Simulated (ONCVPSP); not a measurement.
Pseudopotential generation for actinium (Ac): ONCV, PBE, scalar-relativistic.

- Element: actinium (Ac)
- Generator: ONCVPSP 4.0.1
- Type: optimised norm-conserving Vanderbilt (ONCV)
- Functional: PBE
- Relativity: scalar-relativistic
- Frozen core: [Xe] 4f14 5d10
- Valence charge: 11
- Reference configuration: 6s2 6p6 6d1 7s2
- Partial waves: 6s+7s: rc 2.40 bohr, ncon 3, nbas 7, qcut 5.9 1/bohr, 2 projectors; 6p: rc 2.00 bohr, ncon 4, nbas 8, qcut 4.7 1/bohr, 2 projectors, debl 0.5 Ha; 6d: rc 3.35 bohr, ncon 4, nbas 7, qcut 2.9 1/bohr, 2 projectors, debl 2.1 Ha; f scattering state at 0.18 Ha: rc 3.55 bohr, ncon 4, nbas 8, qcut 3 1/bohr, 2 projectors, debl 0.8 Ha
- Local potential: polynomial inside 1.55 bohr (lpopt 5, dvloc0 0 Ha)
- Core correction: Teter function, fcfact 4.25, rcfact 1.7

In the p channel the program set the typed energies aside and used -0.739, 0.250 Ha. In the f channel the program set the typed energies aside and used 0.001, 0.801 Ha.

All-electron outer shells of the reference configuration (PBE, scalar-relativistic, ld1.x):

| shell | level (eV) | outermost node (bohr) | outermost maximum (bohr) |
| --- | --- | --- | --- |
| 5d | -80.13 | 0.45 | 0.86 |
| 6s | -40.59 | 0.84 | 1.45 |
| 6p | -20.12 | 0.95 | 1.75 |
| 7s | -3.94 | 1.90 | 3.76 |
| 6d | -2.25 | 1.17 | 2.65 |

Results:

| Quantity | Value |
| --- | --- |
| Cutoffs needed | 11 Ha and 37 Ha (the cutoffs (Ha) at which the residual kinetic energy of the hardest occupied pseudo-wave falls to 1 and 0.1 mHa per electron) |
| Ghost test | ghosts flagged at negative energy: s at -48.3 eV; GHOST(+) flagged for p at 75.1 eV, d at 112.0 eV; a true bound ghost makes a file unfit for plane-wave use |
| Configuration tests | 1 of 4 tests not solved or not reliable |
| rms error of d²Exc/dni dnj | 3.68 mHa without and 2.62 mHa with the model core |

Generation and tests took about 4.3 s on one core of a shared server CPU.
